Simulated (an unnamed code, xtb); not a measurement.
One start, two levels: [H9Si4]+ (intended: bonds 9 H–Si, 3 Si–Si), every atom displaced at random, sigma 0.20 A.

```xyz
13

Si    -1.4819     2.3490    -1.2925
Si    -1.3217     0.9125    -0.7429
Si     0.8023    -0.5261     0.1649
Si     1.3189    -2.0435     1.1347
H     -0.0445     3.6066    -2.1004
H     -2.1395     3.4764    -1.3670
H     -1.8697     0.6468     0.5155
H     -1.6172    -0.5438    -1.4740
H      1.6498    -0.5480    -1.1257
H      1.7912     0.7701     0.5989
H      1.1193    -1.9906     2.9333
H     -0.4148    -2.7652     1.6221
H      2.2076    -3.3441     1.1329
```
Charge +1, spin multiplicity 1.

With GFN2-xTB (xtb) the first stationary point (minimum) lies 4559.0 kJ/mol below the start; the intended bonds are there; point group Cs.

Q: What does B3LYP (VWN5)/def2-TZVP, restricted in the unnamed code give from the same start?

A: A different structure: the first stationary point (minimum) lies 1840.4 kJ/mol below the start; it rearranges (formed Si1–H10); point group C1.
Bond lengths (Å): Si1–Si2 2.329, Si1–H5 1.473, Si1–H6 1.474, Si1–H10 1.673, Si2–Si3 2.348, Si2–H7 1.471, Si2–H8 1.471, Si3–Si4 2.377, Si3–H9 1.480, Si3–H10 1.686, Si4–H11 1.476, Si4–H12 1.476, Si4–H13 1.475; angles (°): Si2–Si1–H5 121.4, Si2–Si1–H6 120.3, Si2–Si1–H10 90.9, H5–Si1–H6 116.3, H5–Si1–H10 97.4, H6–Si1–H10 95.5, Si1–Si2–Si3 71.0, Si1–Si2–H7 113.9, Si1–Si2–H8 115.2, Si3–Si2–H7 115.4, Si3–Si2–H8 115.1, H7–Si2–H8 117.7, Si2–Si3–Si4 126.9, Si2–Si3–H9 111.4 (the first ones only).  Bonds are judged by distance (1.2 times the sum of covalent radii, 1.32 for bridging hydrogen, 1.5 where pieces are held stiffly; atoms across a flat four-ring of two O, N, S or halogen bridges, and doubly bridged s-block atoms, are not joined).
